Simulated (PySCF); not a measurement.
Solvent effects on NMR parameters

Atom-mapped SMILES (the numbers label the heavy atoms): `[CH3:1][C:2](=[S:3])[S:4](=[O:5])(=[O:6])[OH:7]`. Hydrogens are named by the atom that carries them.

GIAO PBE0/pcSseg-1 in PySCF 2.14 on one PBE0-D3(BJ)/def2-SVP conformer, non-relativistic, equivalent nuclei averaged. Solvents enter as an IEF-PCM continuum (methanol with ε = 32.6, acetonitrile with ε = 35.7) around the gas-phase geometry. Shifts are referred to TMS, CS2 computed in the same medium.

In methanol, δ in ppm: C2 256.0, C1 41.7, S3 1021.7, S4 305.9, H(O7) 5.34, H(C1) 3.59. Dipole moment 4.22 D.

Task: How does each δ change in the more polar medium?

Result: 
| atoms | environment | Δδ, acetonitrile |
| --- | --- | --- |
| C2 | thiocarbonyl carbon | 0.0 |
| C1 | methyl carbon | 0.0 |
| S3 | thione sulfur | -0.4 |
| S4 | sulfonyl sulfur | 0.0 |
| H(O7) | hydrogen on an oxygen bonded to S | +0.01 |
| H(C1) | hydrogen on a methyl carbon | 0.00 |

Changes are relative to methanol. The dipole moment becomes 4.22 D in acetonitrile.

Task: Which nuclei move most (in ppm), and what does the model miss?

Result: S3 (thione sulfur, -0.4 ppm) in acetonitrile. A continuum only polarises the solute; specific hydrogen bonds, the anisotropy of aromatic solvents and changes of geometry or conformer are outside it.

Timing: of two timed runs behind this (PBE0/pcSseg-1 NMR shielding; inputs of 11 atoms), the shorter took 15 s of wall time and the longer 16 s, on one thread of Arm Neoverse V1. The hosts were shared, so the times are rough.
